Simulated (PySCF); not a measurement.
Species: C6H2ClFO2.
Bonds: O1–C2 (double), C2–C3, C3–C4 (double), C4–Cl5, C4–C6, C6–O7 (double), C6–C8, C8–C9 (double), C9–F10, C2–C9. Hydrogens: H11 on C3; H12 on C8.

Computed, not measured: PySCF, TDDFT PBE0/def2-SVPD, vertical, gas phase, core orbitals frozen in the response. Isolated species at its GFN2-xTB geometry, gas phase.

Kohn–Sham orbitals with the atoms that hold most of them (Löwdin shares over 4%, at most four atoms; ? is withheld):

```json
{"orbital": "HOMO-3", "ε (eV)": "-9.22", "atoms": "C8 21%, C9 17%, O7 14%, O1 13%"}
{"orbital": "HOMO-2", "ε (eV)": "-8.91", "atoms": "O7 39%, O1 27%, C6 6%, C4 6%"}
{"orbital": "HOMO-1", "ε (eV)": "-8.71", "atoms": "O1 36%, O7 26%, C2 8%, C6 6%"}
{"orbital": "HOMO", "ε (eV)": "-8.55", "atoms": "?"}
{"orbital": "LUMO", "ε (eV)": "?", "atoms": "?"}
{"orbital": "LUMO+1", "ε (eV)": "-1.29", "atoms": "C3 20%, C8 18%, C9 17%, C4 17%"}
{"orbital": "LUMO+2", "ε (eV)": "-0.38", "atoms": "C6 22%, C2 18%, O7 15%, O1 13%"}
```

Q: Give the leading atoms of the HOMO.

A: Cl5 (bonded to C) 28%; C3 (bonded to 2 C and H) 22%; C4 (bonded to 2 C and Cl) 17%; C8 (bonded to 2 C and H) 11%. By element: carbon 50% or more, chlorine 28%.

Q: Give the leading atoms of the LUMO.

A: O1 (bonded to C) 18%; O7 (bonded to C) 17%; C2 (bonded to 2 C and O) 13%; C6 (bonded to 2 C and O) 12%. By element: oxygen 36%, carbon 25% or more.

Q: What is the LUMO energy, and the HOMO–LUMO gap?

A: ε(LUMO) = -4.24 eV; the gap is 4.31 eV (0.1583 hartree).

Q: How does S1 compare with the orbital gap of 4.31 eV?

A: S1 is at 2.77 eV (f = 0.0000), 1.54 eV below the gap, made of HOMO-1→LUMO (97%). Its leading pair isn't HOMO and LUMO; the energies of that pair differ by 4.48 eV. Without the coupling terms of the response equations the lowest excitation would equal the gap.

Q: One configuration dominates each of S1, S2 and S3. Which, and how do the shares of the two leading atoms of either orbital change from the occupied to the empty one?

A: 
- S1 (2.77 eV, f 0.0000), HOMO-1→LUMO (97%): O1 36% → 18%, O7 26% → 17%
- S2 (2.94 eV, f 0.0000), HOMO-2→LUMO (96%): O7 39% → 17%, O1 27% → 18%
- S3 (3.26 eV, f 0.0082), HOMO→LUMO (96%): Cl5 28% → at most 12%, C3 22% → at most 12%, O1 at most 11% → 18%, O7 at most 11% → 17%

Löwdin shares depend on the basis, the more so with diffuse functions.

The TDDFT PBE0/def2-SVPD run behind this (12 atoms in its input) took 28 s of wall time on one thread of Intel Xeon 6975P-C, with a peak memory of 0.93 GiB. The host was shared with other jobs.
